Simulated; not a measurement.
Input (CCSD(T)/aug-cc-pVDZ) for C₂²⁻. The free dianion is unstable to electron loss; only the finite basis holds the extra electron, so the energy and forces depend on that basis:

Input:
```yaml
crystal:
  periodic: [false, false, false]
  atoms:
    - {symbol: C, position_ang: [-0.00000000, -0.00000000, -0.63472800]}
    - {symbol: C, position_ang: [0.00000000, 0.00000000, 0.63472800]}
basis:
  gaussian:
    orbitals: aug-cc-pVDZ
total_charge: -2
magnetization: {spin_polarized: false}
correlation: {method: ccsd_t, electrons: outside_noble_gas}
output: {forces: true}
```

End of the output:

```
integrals: 0.01 GiB planned
482 factors; integrals over basis functions are off by at most 3.4e-4 eV
mean field: 0.07 GiB planned
mean field evaluation 1: about -2020.7777 eV, gradient 7.0e1 eV
mean field evaluation 2: about -2020.6237 eV, gradient 7.0e1 eV
mean field evaluation 4: about -2049.0304 eV, gradient 2.5e1 eV
mean field evaluation 8: about -2051.6248 eV, gradient 2.2e-1 eV
mean field evaluation 16: about -2051.6248 eV, gradient 2.2e-1 eV
mean field evaluation 32: about -2032.3477 eV, gradient 3.9e1 eV
mean field evaluation 64: about -2048.7859 eV, gradient 1.3e1 eV
mean field evaluation 96: about -2017.6811 eV, gradient 2.4e1 eV
mean field evaluation 128: about -2017.1274 eV, gradient 7.1e1 eV
mean field evaluation 160: about -2017.5082 eV, gradient 2.4e1 eV
mean field evaluation 192: about -2021.3180 eV, gradient 9.5e0 eV
mean field evaluation 224: about -2040.6351 eV, gradient 3.6e-4 eV
mean field -2051.62560124 eV, -75.3958502036 hartree, gradient 7.3e-7 eV, S^2 0.000000; 4 other end points of the search recorded, 0 dependent functions left out
determinant -2051.62560124 eV, -75.3958502036 hartree, with singles and doubles -2059.57204512 eV, -75.6878766299 hartree
determinant -2043.99943913 eV, -75.1155939153 hartree, with no singles and doubles
2 core orbitals not correlated
reference -2051.62560124 eV, -75.3958502036 hartree; 5, 5 occupied and 39, 39 virtual orbitals, 482 factors
densities: 0.09 GiB planned
second order -7.86697093 eV of doubles, -0.00000000 eV of singles
coupled cluster: 0.08 GiB planned
cycle   1  -7.94496065 eV  change    1.5e-3 eV  update   1.7e-3
cycle   2  -7.94529605 eV  change   -3.4e-4 eV  update   9.4e-4
cycle   3  -7.94488983 eV  change    4.1e-4 eV  update   6.3e-4
cycle   4  -7.94477439 eV  change    1.2e-4 eV  update   1.9e-4
cycle   5  -7.94509875 eV  change   -3.2e-4 eV  update   8.6e-5
cycle   6  -7.94519739 eV  change   -9.9e-5 eV  update   2.1e-5
cycle   7  -7.94519777 eV  change   -3.9e-7 eV  update   7.7e-6
cycle   8  -7.94519636 eV  change    1.4e-6 eV  update   3.0e-6
perturbative correction -0.57532332 eV, -0.0211427419 hartree
the calculation of the forces begins
Total energy: -2060.14612091 eV, -75.7089735263 hartree
Atom 0 at    -0.000000    -0.000000    -0.634728 Å, force     0.000000    -0.000000    -2.921819 eV/Å
Atom 1 at     0.000000     0.000000     0.634728 Å, force     0.000000    -0.000000     2.921819 eV/Å
Dipole moment:     0.000000     0.000000    -0.000000 e Å
```
